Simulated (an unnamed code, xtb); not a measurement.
# Ligand exchange: KNH2 + C3H9BO → KOH + C3H10BN

Species: KNH2 `[NH2][K]`, singlet; C3H9BO `CC(C)BO`, singlet; KOH `[OH][K]`, singlet; C3H10BN `CC(C)BN`, singlet. The partners trade NH2 for OH: K–NH2 and B–OH bonds give way to K–OH and B–NH2.

Shapes, held fixed at every level: PBE0-D4/def2-TZVP. Flexible molecules stand in one conformer, not always the lowest. Programs: unnamed code, xtb 6.7.1. The zero-point and thermal change to 298 K, harmonic and unscaled (PBE0-D4/def2-TZVP), is +5.3 kJ/mol.

```
             level                   kind  ΔH(298 K) (kJ/mol)  less CCSD(T)/def2-TZVPP
          GFN1-xTB         semi-empirical              -105.5                    -31.8
     HF/def2-TZVPP           Hartree–Fock               -73.4                     +0.3
  SPW92/def2-TZVPP                    LDA               -82.0                     -8.3
 B2PLYP/def2-TZVPP          double hybrid               -78.8                     -5.1
    MP2/def2-TZVPP    perturbation theory               -78.7                     -5.0
  CCSD(T)/def2-SVP  coupled cluster or CI               -76.0                     -2.3
     CCSD/def2-SVP  coupled cluster or CI               -77.0                     -3.3
CCSD(T)/def2-TZVPP  coupled cluster or CI               -73.7                      0.0
```

The highest level, CCSD(T)/def2-TZVPP, gives ΔH(298 K) = -73.7 kJ/mol; the levels span -105.5 to -73.4. The column of differences is taken from that level and isn't an error. No measured value is set beside it here. Outer-core shells of K are correlated, in sets that cover them unevenly.

Timing: 38 timed runs behind this, on 1 to 4 threads of various AMD EPYC, Arm Neoverse and Intel Xeon processors (where recorded). Among them: CCSD(T)/def2-TZVPP single point in the unnamed code (4 runs, 3 to 15 atoms), 1.5 s to 14 min each on 2 to 4 threads. The times give a sense of scale. Some hosts were shared, and the unnamed code was a development build.
